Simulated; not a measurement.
Cd+, configuration [Kr] 4d10 5s1. Method: scalar-relativistic Kohn-Sham, LDA (Slater exchange, Perdew-Wang correlation), spin-polarised, spherical densities, finite nucleus; open shells are filled with parallel spins first (spin-orbit coupling, left out, can overturn this in heavy ions); Fermi nuclear charge, rms radius 4.6087 fm; computed with a radial shooting solver on a logarithmic mesh with Libxc functionals.

Unscreened Slater integrals over Kohn-Sham orbitals (hartree). They are taken over the spin-up orbitals.

F0(5s,5s): 0.34494
F0(5s,4d): 0.42165
G2(5s,4d): 0.068367
F0(5s,4p): 0.43620
G1(5s,4p): 0.025927
F0(5s,4s): 0.43954
G0(5s,4s): 0.017017
F0(4d,4d): 0.71191
F2(4d,4d): 0.34952
F4(4d,4d): 0.22713
F0(4d,4p): 0.80399
F2(4d,4p): 0.39203
G1(4d,4p): 0.49325
G3(4d,4p): 0.30046
F0(4d,4s): 0.82921
G2(4d,4s): 0.36259
F0(4p,4p): 0.93737
F2(4p,4p): 0.48951
F0(4p,4s): 0.97698
G1(4p,4s): 0.66156
F0(4s,4s): 1.0226

The calculation behind this took 0.18 s on one thread (processor not recorded).
